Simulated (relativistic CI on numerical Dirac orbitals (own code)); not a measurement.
## Rn XL: q coefficients and field-shift factors

Method of calculation: Dirac-Coulomb-Breit CI, orbitals from a KLI potential per configuration, derivatives by finite differences, unscaled Slater integrals, QED left out (own radial code, finite nucleus).

Configuration list (outside the closed core [Ar] 3d10): 4s²4p⁶4d¹⁰4f, 4s²4p⁶4d⁹4f², 4s²4p⁶4d¹⁰5s, 4s²4p⁵4d¹⁰4f², 4s²4p⁶4d¹⁰5p, 4s4p⁶4d¹⁰4f², 4s²4p⁶4d¹⁰5d, 4s²4p⁶4d⁹4f5s. Levels of other configurations are missing.

With x = (α/α₀)² − 1 an excitation energy changes as ω = ω₀ + qx; K = 2q/ω₀ is the relative enhancement. Terms are leading LS components, so labels can repeat. The field-shift factor is F = δν/δ⟨r²⟩ for the transition from the lowest level.

Lowest level 4s²4p⁶4d¹⁰4f ²F°5/2.

| Level | ω₀ (cm⁻¹) | q (cm⁻¹) | K | F (GHz/fm²) |
| --- | --- | --- | --- | --- |
| 4s²4p⁶4d¹⁰4f ²F°7/2 | 80958 | 76150 | 1.88 | 5.53 |
| 4s²4p⁶4d⁹4f² ⁴F3/2 | 2035178 | 20050 | 0.0197 | 52.8 |
| 4s²4p⁶4d⁹4f² ⁴F5/2 | 2039185 | 14190 | 0.0139 | 52.9 |
| 4s²4p⁶4d⁹4f² ⁴G7/2 | 2062714 | 16460 | 0.016 | 53.4 |
| 4s²4p⁶4d⁹4f² ²K13/2 | 2083606 | 6643 | 0.00638 | 53.4 |
| 4s²4p⁶4d⁹4f² ⁴H9/2 | 2094359 | 12780 | 0.0122 | 53.4 |
| 4s²4p⁶4d⁹4f² ⁴D5/2 | 2098267 | 17750 | 0.0169 | 54.1 |
| 4s²4p⁶4d⁹4f² ⁴I11/2 | 2109503 | 9399 | 0.00891 | 53.6 |
| 4s²4p⁶4d⁹4f² ⁴F7/2 | 2114401 | 81960 | 0.0775 | 58 |
| 4s²4p⁶4d⁹4f² ⁴D3/2 | 2120027 | 27000 | 0.0255 | 54.6 |
| 4s²4p⁶4d⁹4f² ⁴G7/2 | 2127883 | 20640 | 0.0194 | 54.7 |
| 4s²4p⁶4d⁹4f² ⁴F9/2 | 2132098 | 90110 | 0.0845 | 58.7 |
| 4s²4p⁶4d⁹4f² ⁴P1/2 | 2137963 | 27160 | 0.0254 | 54 |
| 4s²4p⁶4d⁹4f² ⁴F5/2 | 2140413 | 87730 | 0.082 | 58.4 |
| 4s²4p⁶4d⁹4f² ⁴K15/2 | 2142063 | 80550 | 0.0752 | 58.5 |
| 4s²4p⁶4d⁹4f² ⁴H9/2 | 2154024 | 18850 | 0.0175 | 54.9 |
| 4s²4p⁶4d⁹4f² ⁴D7/2 | 2155231 | 87390 | 0.0811 | 58.9 |
| 4s²4p⁶4d⁹4f² ⁴H11/2 | 2155578 | 84000 | 0.0779 | 58.3 |
| 4s²4p⁶4d⁹4f² ⁴H13/2 | 2166071 | 82910 | 0.0766 | 58.5 |
| 4s²4p⁶4d⁹4f² ⁴K17/2 | 2174257 | 96710 | 0.089 | 60 |
| 4s²4p⁶4d⁹4f² ⁴D5/2 | 2174930 | 88500 | 0.0814 | 59.2 |
| 4s²4p⁶4d⁹4f² ²H9/2 | 2178498 | 83440 | 0.0766 | 59 |
| 4s²4p⁶4d⁹4f² ⁴I13/2 | 2188127 | 81160 | 0.0742 | 59 |

At this charge energies of transitions that change n are usually good to better than 1 %, and those within a shell (Δn = 0) to a few per cent.
